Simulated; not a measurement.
Reactions of CH₈GeSSi (`C[S][GeH2][SiH3]`).

Gas-phase electronic energies from the program, PBE0-D4/def2-TZVP geometries. CCSD(T)/CBS adds triple-zeta CCSD(T) − MP2 to the extrapolated MP2 energy (def2 sets, frozen cores). This one scheme is used for every species. DFT in def2-TZVPP. For Br, Ge outer-core shells are correlated without core-valence functions, which leaves a few kJ/mol of doubt a bond. Scalar relativity is left out up to krypton. Each species was taken in one conformer, which may not be the lowest.

| reaction | ωB97X-V (kJ/mol) | r2SCAN-D4 (kJ/mol) | B2PLYP (kJ/mol) | PBE0-D4 (kJ/mol) |
| --- | --- | --- | --- | --- |
| `C[S][GeH2][SiH3]` + `[OH][Zn][O][SiH3]` → `[SiH3][O][Zn][O][SiH3]` + `C[S][GeH3]` | -87 | -80 | -91 | -71 |
| `C[S][GeH2][SiH3]` + H₂O → `[OH][GeH2][SiH3]` + CH₃SH | 26 | 31 | 24 | 38 |
| `C[S][GeH2][SiH3]` + `OCS` → `CSCO` + `[SiH3][GeH2][SH]` | -24 | -26 | -25 | -24 |
| `C[S][GeH2][SiH3]` + `NCN` → `NCN[SiH3]` + `C[S][GeH3]` | -27 | -22 | -29 | -15 |
| `C[S][GeH2][SiH3]` + `CO[CH2][AlH][OH]` → `C[S][GeH2][OH]` + `CO[CH2][AlH][SiH3]` | 122 | 126 | 128 | 121 |
| `C[S][GeH2][SiH3]` + `[SiH3]Br` → `[SiH3][SiH2]Br` + `C[S][GeH3]` | 14 | 15 | 17 | 14 |
| `C[S][GeH2][SiH3]` + `OB1N[SiH2]1` → `[SiH3]OB1N[SiH2]1` + `C[S][GeH3]` | -77 | -72 | -82 | -62 |
| `C[S][GeH2][SiH3]` + `CCN` → `CCN[SiH3]` + `C[S][GeH3]` | -27 | -22 | -29 | -16 |
| `C[S][GeH2][SiH3]` + `N[SiH2][SiH3]` → `CN[SiH2][SiH3]` + `[SiH3][GeH2][SH]` | 26 | 29 | 27 | 28 |
| `C[S][GeH2][SiH3]` + `N[SiH]([SiH3])Cl` → `N[SiH]([SiH3])[SiH3]` + `C[S][GeH2][Cl]` | 47 | 49 | 50 | 47 |

Q: Give the CCSD(T)/CBS values in the same order. (Estimate.)

A: the program gave: -86, 36, -22, -24, 129, 18, -77, -25, 31, 53 kJ/mol.

Largest T1 diagnostic: 0.016, for `[OH][Zn][O][SiH3]`.

Wall times of runs on species here (3 to 14 atoms): PBE0-D4/def2-TZVPP single point (26 runs), 0.2 to 10 s each on 2 to 4 threads, plus one NVIDIA H100 GPU for one of the runs; PBE0-D4/def2-TZVP vibrational analysis (20 runs), 0.8 s to 5 min each on 2 to 4 threads, plus one NVIDIA H100 GPU for one of the runs. They ran on various AMD EPYC, Arm Neoverse and Intel Xeon processors (where recorded). Some hosts and some GPUs were shared, and the program was a development build.
